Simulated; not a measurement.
A nudged elastic band was laid between two geometries of CH3AlF2O + H2 (10 atoms, charge 0, multiplicity 1).

These are results of an electronic-structure code, RKS PBE-D4/def2-SVP, not measurements.

```yaml
movable_images: 7
climbing_image: yes
spring: 5.0 eV/Å²
optimiser: quadratic models (default)
start_path: through a guess of the saddle point
force_threshold: 0.05 eV/Å
iteration_limit: 60
end_points: relaxed
```

Image 0:

```xyz
10
Properties=species:S:1:pos:R:3
Al -0.197 1.167 0.553
O -0.535 -0.099 -0.527
C -0.618 -1.500 -0.449
F -0.563 2.729 0.105
F 0.236 0.891 2.142
H 1.692 0.954 -0.457
H 1.921 1.575 -0.045
H -1.646 -1.845 -0.700
H 0.075 -1.971 -1.182
H -0.365 -1.901 0.560
```

Image 8:

```xyz
10
Properties=species:S:1:pos:R:3
Al 0.338 1.512 0.343
O 0.614 -0.386 -0.165
C -0.503 -1.239 -0.510
F -1.333 1.430 0.608
F 1.292 1.234 1.726
H 1.060 -0.701 0.654
H 0.876 2.470 -0.797
H -0.895 -0.868 -1.475
H -0.146 -2.279 -0.638
H -1.303 -1.174 0.254
```

Question: Which bonds break or form, and what moves?

Answer: Bonds broken: H6–H7. Bonds formed: Al1–H7, O2–H6. CH3AlF2O + H2 becomes CH5AlF2O.

Question: What energy profile does the band end with?

Answer: The forces met the threshold. The highest image is number 3 of 0 to 8, 0.55 eV above the first end and 0.76 eV above the last; the last end lies 0.21 eV below the first. The profile has 3 maxima (images 1, 3, 6) with wells between them (images 2, 5): this band takes more than one step, which may be the mechanism or a detour left from its start path. A vibrational analysis at the climbing image gives one clearly imaginary mode, 966i cm⁻¹: a first-order saddle point. The orbitals stay closed-shell, which can raise the energy where a bond breaks towards radicals; this wasn't checked here.

```tsv
image	path coordinate (Å)	energy (eV)	H6–H7 (Å)	Al1–H7 (Å)	O2–H6 (Å)
0	0.00	0.00	0.78	2.24	2.46
1	1.65	0.02	0.78	2.19	2.39
2	3.31	0.01	0.78	2.19	2.78
3	4.96	0.55	1.05	1.77	1.28
4	6.64	-0.15	2.69	1.59	0.98
5	8.32	-0.18	3.17	1.59	0.98
6	10.00	-0.16	2.84	1.59	0.98
7	11.68	-0.18	3.31	1.59	0.98
8	13.36	-0.21	3.49	1.58	0.98
```

Question: What is the geometry of the highest image?

Answer: 
```xyz
10
Properties=species:S:1:pos:R:3:forces:R:3
Al 0.150 1.269 0.747 0.00 0.00 0.00
O 0.429 -0.437 0.141 0.00 0.00 0.00
C -0.459 -1.358 -0.490 0.00 0.00 0.00
F -1.294 1.915 0.202 0.00 0.00 0.00
F 0.677 1.611 2.294 0.00 0.00 0.00
H 1.153 0.414 -0.488 0.00 0.00 0.00
H 1.432 1.428 -0.460 0.00 0.00 0.00
H -1.108 -0.861 -1.244 0.00 0.00 0.00
H 0.128 -2.159 -0.981 0.00 0.00 0.00
H -1.108 -1.823 0.280 0.00 0.00 0.00
```

Run time: 5.2 min on 2 threads of Arm Neoverse V1 (shared host), peak memory 0.13 GiB.
